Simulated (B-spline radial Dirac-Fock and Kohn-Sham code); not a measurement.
**Scattering functions of Ru⁺**

System: ruthenium as Ru⁺ in the configuration [Kr] 4d6 5s1 (not the ground configuration).

Input of the calculation (task.json; shells as n, l, electrons):

```json
{"items": [{
  "Z": 44,
  "q": 1,
  "cfg": [[1, 0, 2], [2, 0, 2], [2, 1, 6], [3, 0, 2], [3, 1, 6], [3, 2, 10], [4, 0, 2], [4, 1, 6], [4, 2, 6], [5, 0, 1]],
  "A": 102,
  "rrms": 4.4809,
  "do": ["scatter"],
  "s": [0.0, 0.05, 0.1, 0.15, 0.2, 0.25, 0.3, 0.35, 0.4, 0.45, 0.5, 0.6, 0.7, 0.8, 0.9, 1.0, 1.1, 1.2, 1.4, 1.6, 1.8, 2.0, 2.5, 3.0, 3.5, 4.0, 5.0, 6.0],
  "pz": [0, 0.1, 0.14, 0.2, 0.27, 0.38, 0.53, 0.74, 1.0, 1.4, 2.0, 2.8, 3.9, 5.5, 7.7, 11.0, 15.0, 21.0, 29.0, 41.0, 57.0],
  "hv_scatter": [1000, 10000, 17479.3, 20000, 30000, 100000, 500000, 1000000]
}]}
```

Command: `python xray_run.py task.json out`

Level of theory: configuration-average Dirac-Fock orbitals; an atomic code on a B-spline grid. f₀ is the Fourier transform of the spherical electron density, S the Waller-Hartree incoherent function, and s = sin θ/λ.

```csv
s (Å⁻¹),f₀,S
0,43.000,0.000
0.05,42.248,0.962
0.1,40.284,3.027
0.15,37.700,5.175
0.2,34.964,7.178
0.25,32.323,9.043
0.3,29.889,10.772
0.35,27.713,12.386
0.4,25.807,13.911
0.45,24.159,15.357
0.5,22.738,16.715
0.6,20.421,19.127
0.7,18.556,21.120
0.8,16.922,22.777
0.9,15.406,24.210
1,13.972,25.498
1.1,12.627,26.680
1.2,11.394,27.775
1.4,9.333,29.723
1.6,7.832,31.380
1.8,6.802,32.779
2,6.102,33.959
2.5,5.041,36.197
3,4.241,37.769
3.5,3.489,38.912
4,2.833,39.743
5,1.930,40.784
6,1.468,41.376
```

f₀ starts at the number of electrons, 43, and has fallen to half at s ≈ 0.55 Å⁻¹. The sum of ⟨r²⟩ over the electrons is 42.42 bohr².
